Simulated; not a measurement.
Cs V, 51 electrons, occupied as [Kr] 4d10 5s2 5p3. Calculated with a radial shooting solver on a logarithmic mesh with Libxc functionals: scalar-relativistic Kohn-Sham, r2SCAN, spin-polarised, spherical densities, finite nucleus; open shells are filled with parallel spins first (spin-orbit coupling, left out, can overturn this in heavy ions); meta-GGA in the generalised Kohn-Sham scheme; Fermi nuclear charge, rms radius 4.8041 fm.

Unscreened Slater integrals over Kohn-Sham orbitals (cm^-1). They are taken over the spin-up orbitals.

integral    value
F0(5p,5p)  106740
F2(5p,5p)   58545
F0(5p,5s)  112400
G1(5p,5s)   76540
F0(5p,4d)  131610
F2(5p,4d)   39452
G1(5p,4d)   12074
G3(5p,4d)   11582
F0(5p,4p)  133610
F2(5p,4p)   35230
G0(5p,4p)  7082.4
G2(5p,4p)  9191.0
F0(5s,5s)  119490
F0(5s,4d)  144860
G2(5s,4d)   17413
F0(5s,4p)  147390
G1(5s,4p)   11113
F0(4d,4d)  237290
F2(4d,4d)  120740
F4(4d,4d)   80502
F0(4d,4p)  250760
F2(4d,4p)  128400
G1(4d,4p)  163410
G3(4d,4p)  101790
F0(4p,4p)  266940
F2(4p,4p)  140480

Derived for the open shells (J is the average intra-shell exchange parameter used in DFT+U). 5p: J = F2/5 = 11710 cm^-1.

The run behind this needed 0.19 s of wall time on one thread (processor not recorded).
